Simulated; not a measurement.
`B[SiH2]B` + `C[SiH2]BO` → `B[SiH2]B[SiH2]C` + `BO`  (redistribution)

Computed with an electronic-structure code on PBE0-D4/def2-TZVP structures; ΔE is electronic, products minus reactants. CBS: MP2 limit from def2 TZ/QZ plus the TZ coupled-cluster correction, frozen cores. This one scheme is used for every species. DFT in def2-TZVPP. B3LYP here is the variant with VWN-RPA as its local correlation; programs differ in this. One conformer a species, not always the lowest.

| level | ΔE (kJ/mol) | difference from CCSD(T)/CBS |
| --- | --- | --- |
| PBE-D4 | -19.7 | -2.0 |
| r2SCAN-D4 | -18.8 | -1.1 |
| PBE0-D4 | -18.8 | -1.1 |
| B3LYP-D4 | -17.9 | -0.2 |
| ωB97X-V | -14.7 | 3.0 |
| ωB97M-V | -16.5 | 1.2 |
| B2PLYP | -13.7 | 4.0 |
| PBE | -15.4 | 2.3 |
| r2SCAN | -17.3 | 0.4 |
| PBE0 | -14.7 | 3.0 |
| B3LYP | -11.2 | 6.5 |
| HF/def2-TZVPP | -8.4 | 9.3 |
| MP2/def2-TZVPP | -17.8 | -0.1 |
| SCS-MP2/def2-TZVPP | -15.0 | 2.7 |
| CCSD/def2-TZVPP | -15.1 | 2.6 |
| CCSD(T)/def2-TZVPP | -16.8 | 0.9 |
| HF/def2-QZVPP | -8.5 | 9.2 |
| MP2/def2-QZVPP | -18.4 | -0.7 |
| SCS-MP2/def2-QZVPP | -15.6 | 2.1 |
| HF/CBS(def2) | -8.5 | 9.2 |
| MP2/CBS(def2) | -18.7 | -1.0 |
| CCSD/CBS(def2) | -16.1 | 1.6 |
| CCSD(T)/CBS | -17.7 | 0 |

Largest T1 diagnostic among the species: 0.015.

The D4 term adds −6.7 kJ/mol with B3LYP and −4.1 kJ/mol with PBE0; it sums over pairs of atoms, weighted by their polarisabilities, and B3LYP, whose exchange is more repulsive, gets the larger term. In def2-TZVPP, CCSD(T) changes the Hartree–Fock value by −8.4 kJ/mol (the triples alone add −1.7 kJ/mol) and MP2 changes it by −9.4 kJ/mol.

CCSD(T)/CBS has its own doubt, a few kJ/mol and more with outer-core shells, so smaller differences from it don't rank the levels.

Wall-clock times of runs on species here (5 to 15 atoms): PBE-D4/def2-TZVPP single point (4 runs), 0.75 to 3.5 s each; wB97X-V/def2-TZVPP single point (4 runs), 2.3 to 11 s each; PBE0-D4/def2-TZVP relaxation (4 runs), 3.9 to 31 s each; CCSD(T)/def2-TZVPP single point (4 runs), 2.5 s to 9.3 min each. They ran on 2 to 4 threads of AMD EPYC 9R14 or Arm Neoverse V1 (where recorded). Some hosts were shared, and the program was a development build.
